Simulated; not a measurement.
Program: an electronic-structure code.

input.yaml

```yaml
crystal:
  periodic: [false, false, false]
  atoms:
    - { symbol: B, position_ang: [0.0, 0.0, -0.297949] }
    - { symbol: F, position_ang: [0.0, 0.0, 1.025731] }
    - { symbol: Cl, position_ang: [1.529898, 0.0, -1.15403] }
    - { symbol: Cl, position_ang: [-1.529898, 0.0, -1.15403] }
    - { symbol: H, position_ang: [0.0, 0.0, 4.080277] }
magnetization:
  spin_polarized: true
  initial_magnetization: 1
basis:
  gaussian: { orbitals: def2-SVP }
hamiltonian:
  xc: pbe
  dispersion: d4
neb:
  order_check: false
  images: 7
  f_tol: 0.05
  max_iterations: 8
  initial_path: linear
  final_atoms:
    - { symbol: B, position: [5.775e-05, -0.32793361, -0.04810745] }
    - { symbol: F, position: [4.93e-05, 0.63378931, 2.28471483] }
    - { symbol: Cl, position: [1.54503361, -0.04777816, -0.77680564] }
    - { symbol: Cl, position: [-1.54501582, -0.04777816, -0.77648106] }
    - { symbol: H, position: [-0.00012485, -0.21029937, 1.81667832] }
```

Run as:

```bash
$ dft run input.yaml --threads 2 --pin off --max-ram 3072MiB --backend cpu --events-out ev --progress --plain --runs-dir out
```

Question: What happens when this is run?

Answer: The input was rejected before any iteration.

```
Error: 5 input errors — fix all and re-run
  1. invalid value for `neb.final_atoms`: atom 0 takes position alone, and under basis.gaussian position_ang alone
  2. invalid value for `neb.final_atoms`: atom 1 takes position alone, and under basis.gaussian position_ang alone
  3. invalid value for `neb.final_atoms`: atom 2 takes position alone, and under basis.gaussian position_ang alone
  4. invalid value for `neb.final_atoms`: atom 3 takes position alone, and under basis.gaussian position_ang alone
  5. invalid value for `neb.final_atoms`: atom 4 takes position alone, and under basis.gaussian position_ang alone
```

Time and hardware: the PBE-D4/def2-SVP path search behind this (5 atoms in its input) lasted 0.02 s of wall time on 2 threads of Arm Neoverse V2. The host was shared, and the program was a development build.
